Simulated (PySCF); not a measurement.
# Dy(NC)3 at several levels of theory

Computed with PySCF 2.14.0 (density fitting, no spin-orbit coupling) at the geometry relaxed with PBE:

```xyz
7
Dy(NC)3 (singlet in the valence; each metal's 4f electrons, 9 of them, lie in its core potential, out of spins and levels)
Dy    0.0000    0.0000    0.0000
N     2.2038    0.0000    0.0000
C     3.4037    0.0001    0.0000
N    -1.1019    1.9085    0.0000
C    -1.7019    2.9476    0.0000
N    -1.1019   -1.9086    0.0000
C    -1.7018   -2.9477    0.0000
```

```tsv
level	basis	state	HOMO (eV)	gap (eV)	charge on Dy1 (e)	population of f-type functions on Dy1 (polarisation alone where 4f lies in the core)	dipole about the centre of mass (D)	largest force component (eV/Å)
PBE	Dy lcecp-1-SVP with ECP55, N def2-SVP, C def2-SVP	singlet	-7.19	2.85	1.19	0.05	0.00	0.01
TPSSh	the same	singlet	-8.01	4.26	1.38	0.05	0.00	0.78
PBE	Dy lcecp-1-TZVP with ECP55, N def2-TZVP, C def2-TZVP	singlet	-7.38	3.01	1.69	0.05	0.00	0.90
```

In the lcecp rows the 4f levels are missing from HOMO and gap, and the state counts the valence alone.

Charges are Mulliken's, which hang on the basis. The relaxation used the grid (50, 194), these runs (75, 302) or, all-electron (x2c bases, spin-free X2C Hamiltonian), (99, 590).

Q: A further run in the first row's basis gives HOMO (eV) -10.32, gap (eV) 7.62, charge on Dy1 (e) 1.32, population of f-type functions on Dy1 (polarisation alone where 4f lies in the core) 0.05, dipole about the centre of mass (D) 0.00, largest force component (eV/Å) 1.80. Which level was it?
A. wB97X
B. PBE0
C. CAM-B3LYP

A: C. The others give HOMO -11.41 eV (wB97X); -8.80 eV (PBE0).

In the first row's basis the gap widens with exact exchange: 2.8 eV for PBE (none); 4.3 to 5.3 eV for TPSSh, PBE0 (a fixed share); 7.6 to 10.0 eV for CAM-B3LYP, wB97X (rising or full at long range).

A frequency check found unstable modes (1, the lowest at -28 cm⁻¹), so the relaxed geometry is a saddle point, or these are noise. An lcecp potential fixes the number of 4f electrons, so in runs with it no electron can move into or out of that shell.

Time and hardware: 5 timed runs behind this (inputs of 7 atoms) took 5.3 to 17 s of wall time each (median 7.5 s), on 2 threads of Arm Neoverse V2. The hosts were shared with other jobs, which can slow a run.
